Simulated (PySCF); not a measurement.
# Broadened absorption spectrum of Ge(NCO)H3

Species: Ge(NCO)H3, CH3GeNO.
Bonds: Ge1–N2, N2–C3, C3–O4. Hydrogens: H5, H6, H7 on Ge1.

Level of theory: TDDFT CAM-B3LYP/def2-SVPD, vertical, gas phase, core orbitals frozen in the response (PySCF). Isolated species at its PBE0-D3(BJ)/def2-SVP geometry, gas phase. Relativistic effects, spin–orbit coupling among them, are left out although an element past zinc is present.

Broadening: Gaussians 0.25 eV wide at half height, area fixed by f = 4.319×10⁻⁹ ∫ε dν̃. The width is an assumption, not a result. The curve ends short of the highest state used, and states not computed would add to its high-energy end.

| E (eV) | ε (L mol⁻¹ cm⁻¹) |
| --- | --- |
| 6.87 | 0 |
| 6.96 | 3 |
| 7.05 | 18 |
| 7.14 | 62 |
| 7.23 | 113 |
| 7.32 | 172 |
| 7.40 | 361 |
| 7.49 | 717 |
| 7.58 | 942 |
| 7.67 | 1694 |
| 7.76 | 4061 |
| 7.85 | 5819 |
| 7.94 | 4147 |
| 8.03 | 1444 |
| 8.11 | 310 |
| 8.20 | 35 |
| 8.29 | 100 |
| 8.38 | 634 |
| 8.47 | 2217 |
| 8.56 | 6010 |
| 8.65 | 17597 |
| 8.74 | 37880 |
| 8.82 | 44303 |
| 8.91 | 27298 |

(1) Locate the maxima and give the states behind the curve.

(2) Coming from long wavelengths, where does ε first pass 100 L mol⁻¹ cm⁻¹?

## Answers

(1) 158 nm (7.85 eV), ε about 5800, made up of S6 (45%) and S7 (54%); 141 nm (8.80 eV), ε about 45000, made up of S10 (99%) (ε in L mol⁻¹ cm⁻¹; maxima over ε = 5, shares over 10%). The states used: S1 7.25 eV (f 0.0004); S2 7.25 eV (f 0.0005); S3 7.35 eV (f 0.0000); S4 7.54 eV (f 0.0022); S5 7.54 eV (f 0.0050); S6 7.85 eV (f 0.024); S7 7.86 eV (f 0.029); S8 8.56 eV (f 0.013); S9 8.57 eV (f 0.013); S10 8.80 eV (f 0.414); S11 8.92 eV (f 0.0001); S12 9.21 eV (f 0.025); S13 9.21 eV (f 0.023); S14 9.51 eV (f 0.012); S15 9.51 eV (f 0.011).

(2) At about 172 nm (7.21 eV), 0.04 eV below S1.

Cost: the TDDFT CAM-B3LYP/def2-SVPD run behind this (7 atoms in its input) took 9 s (wall time) on one thread (processor not recorded).
